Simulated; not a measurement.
Ionisation ladder of astatine, from At XXIII to At XLIV. Each ion is in the ground configuration listed by NIST, and IE = E(next ion) - E(this ion). All-electron calculation, scalar-relativistic Kohn-Sham, PBEsol, spin-polarised, spherical densities, finite nucleus; open shells are filled with parallel spins first (spin-orbit coupling, left out, can overturn this in heavy ions); Fermi nuclear charge, rms radius 5.5391 fm. Program: a radial shooting solver on a logarithmic mesh with Libxc functionals.

species              configuration  E (hartree)  IE, Delta-SCF (eV)  IE, NIST (eV)    kind  error (eV)
At XXIII    [Kr] 4d10 4f14 5s2 5p1  -22665.5401              591.00            630  theory       -39.0
At XXIV         [Kr] 4d10 4f14 5s2  -22643.8214              703.95            720  theory       -16.0
At XXV          [Kr] 4d10 4f14 5s1  -22617.9516              736.84            750  theory       -13.2
At XXVI             [Kr] 4d10 4f14  -22590.8733              843.49            790  theory       +53.5
At XXVII            [Kr] 4d10 4f13  -22559.8757              896.12            860  theory       +36.1
At XXVIII           [Kr] 4d10 4f12  -22526.9441              949.83            920  theory       +29.8
At XXIX             [Kr] 4d10 4f11  -22492.0386              1004.6            990  theory       +14.6
At XXX              [Kr] 4d10 4f10  -22455.1204              1060.4           1050  theory       +10.4
At XXXI              [Kr] 4d10 4f9  -22416.1517              1117.2           1120  theory        -2.8
At XXXII             [Kr] 4d10 4f8  -22375.0958              1175.0           1180  theory        -5.0
At XXXIII            [Kr] 4d10 4f7  -22331.9169              1248.2           1250  theory        -1.8
At XXXIV             [Kr] 4d10 4f6  -22286.0473              1308.9           1320  theory       -11.1
At XXXV              [Kr] 4d10 4f5  -22237.9464              1370.6           1380  theory        -9.4
At XXXVI             [Kr] 4d10 4f4  -22187.5778              1433.3           1450  theory       -16.7
At XXXVII            [Kr] 4d10 4f3  -22134.9060              1496.9           1510  theory       -13.1
At XXXVIII           [Kr] 4d10 4f2  -22079.8962              1561.4           1590  theory       -28.6
At XXXIX             [Kr] 4d10 4f1  -22022.5144              1626.9           1650  theory       -23.1
At XL                    [Kr] 4d10  -21962.7279              1963.5           1948  theory       +15.5
At XLI                    [Kr] 4d9  -21890.5705              2025.6           2007  theory       +18.6
At XLII                   [Kr] 4d8  -21816.1294              2088.2           2071  theory       +17.2
At XLIII                  [Kr] 4d7  -21739.3900              2151.1           2139  theory       +12.1
At XLIV                   [Kr] 4d6  -21660.3399              2214.2           2203  theory       +11.2

Reference values: NIST Atomic Spectra Database (exp. = measured, semi-emp. = semi-empirical, theory = theoretical value adopted there). The ionisation energy per charge of the ion left behind rises most, in proportion, at At XL ([Kr] 4d10), from 41.715 to 49.088 eV. Open shells are spherical and high-spin; term and fine-structure splittings are not resolved. Spin-orbit splitting is averaged out at the scalar-relativistic level.

Time and hardware: 23 timed runs behind this took 0.19 to 0.31 s of wall time each (median 0.27 s), on one thread (processor not recorded).
